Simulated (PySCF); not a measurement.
## [Eu(NC)3]− at several levels of theory

Computed with PySCF 2.14.0 (density fitting, no spin-orbit coupling) at the geometry relaxed with PBE0:

```xyz
7
[Eu(NC)3]− (singlet in the valence; each metal's 4f electrons, 7 of them, lie in its core potential, out of spins and levels)
Eu    0.0000    0.0000    0.0000
N     2.4654    0.0000    0.0000
C     3.6454    0.0000    0.0000
N    -1.2327    2.1351    0.0000
C    -1.8227    3.1570    0.0000
N    -1.2327   -2.1351    0.0000
C    -1.8227   -3.1570    0.0000
```

```json
{"level": "PBE0", "basis": "Eu lcecp-0-SVP with ECP53, N def2-SVP, C def2-SVP", "state": "singlet", "HOMO (eV)": "–", "gap (eV)": "–", "charge on Eu1 (e)": "0.88", "population of f-type functions on Eu1 (polarisation alone where 4f lies in the core)": "0.02", "dipole about the centre of mass (D)": "0.00", "largest force component (eV/Å)": "0.01"}
{"level": "BP86", "basis": "the same", "state": "singlet", "HOMO (eV)": "–", "gap (eV)": "–", "charge on Eu1 (e)": "0.73", "population of f-type functions on Eu1 (polarisation alone where 4f lies in the core)": "0.02", "dipole about the centre of mass (D)": "0.00", "largest force component (eV/Å)": "1.41"}
{"level": "PBE0", "basis": "Eu lcecp-0-TZVP with ECP53, N def2-TZVP, C def2-TZVP", "state": "singlet", "HOMO (eV)": "–", "gap (eV)": "–", "charge on Eu1 (e)": "1.30", "population of f-type functions on Eu1 (polarisation alone where 4f lies in the core)": "0.03", "dipole about the centre of mass (D)": "0.00", "largest force component (eV/Å)": "0.97"}
```

In the lcecp rows the 4f levels are missing from HOMO and gap, and the state counts the valence alone.

Charges are Mulliken's, which hang on the basis. The relaxation used the grid (50, 194), these runs (75, 302) or, all-electron (x2c bases, spin-free X2C Hamiltonian), (99, 590).

Task: What does CAM-B3LYP with Eu lcecp-0-SVP with ECP53, N def2-SVP, C def2-SVP give here?

Result: state singlet, charge on Eu1 (e) 0.83, population of f-type functions on Eu1 (polarisation alone where 4f lies in the core) 0.02, dipole about the centre of mass (D) 0.00, largest force component (eV/Å) 0.51. Time: 7.5 s on 2 threads of Arm Neoverse V2, on a shared host, from an already converged density.

An lcecp potential fixes the number of 4f electrons, so in runs with it no electron can move into or out of that shell.
